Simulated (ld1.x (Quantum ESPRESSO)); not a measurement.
## Logarithmic derivatives: Rn (Z = 86), TM

```
Element                 : radon
Generator               : ld1.x (Quantum ESPRESSO) 7.5
Type                    : norm-conserving Troullier–Martins (Kleinman–Bylander form)
Functional              : PBE
Relativity              : scalar-relativistic
Frozen core             : [Xe] 4f14 5d10
Valence charge          : 8
Reference configuration : 6s2 6p6
Partial waves           : 6p (bound): rc 1.65 bohr; 6s (bound): rc 1.60 bohr
Local potential         : the s channel
Core correction         : none
```

The phase is arctan(r·u′/u) with u = r·R(r), unwrapped; energies in Ry, scanned from -4 to 5 Ry. A pole is an energy at which the radial function vanishes at the test radius. The pseudo phase is shifted by a multiple of π to meet the all-electron one at the reference energy, and phase errors are pseudo minus all-electron; the curves can meet again beyond the range given. Levels narrower than the energy grid can be missing from the lists of poles.

**Question.** For each channel, where are the poles, and over which energies does the pseudopotential scatter like the atom?

**Answer.**

```csv
channel,radius (bohr),reference energy (Ry),"poles, all-electron","poles, pseudo",unbroken range about the reference energy with phases within 0.05 rad,phase error 1 Ry above the reference energy (rad)
s,1.80,-1.61,3.55,2.91,below 4.4,-0.005
p,1.80,-0.57,none,none,below 0.9,-0.028
```

Phases in the s channel:

```csv
E (Ry),all-electron,pseudo
-4.00,1.038,1.029
-3.76,0.990,0.981
-3.52,0.930,0.921
-3.28,0.857,0.847
-3.04,0.762,0.753
-2.80,0.641,0.633
-2.56,0.484,0.477
-2.32,0.284,0.279
-2.08,0.044,0.041
-1.84,-0.217,-0.218
-1.60,-0.467,-0.467
-1.36,-0.680,-0.681
-1.12,-0.850,-0.852
-0.88,-0.982,-0.985
-0.64,-1.084,-1.089
-0.40,-1.164,-1.170
-0.16,-1.228,-1.236
0.08,-1.280,-1.288
0.32,-1.322,-1.333
0.56,-1.358,-1.370
0.80,-1.389,-1.401
1.04,-1.415,-1.429
1.28,-1.438,-1.454
1.52,-1.458,-1.475
1.76,-1.476,-1.495
2.00,-1.493,-1.513
2.24,-1.508,-1.529
2.48,-1.521,-1.545
2.72,-1.534,-1.560
2.96,-1.545,-1.574
3.20,-1.556,-1.587
3.44,-1.567,-1.601
3.68,-1.576,-1.614
3.92,-1.585,-1.627
4.16,-1.594,-1.640
4.40,-1.603,-1.654
4.64,-1.611,-1.668
4.88,-1.619,-1.683
```

Time and hardware: the calculation behind this took 1.2 s on one thread (processor not recorded).
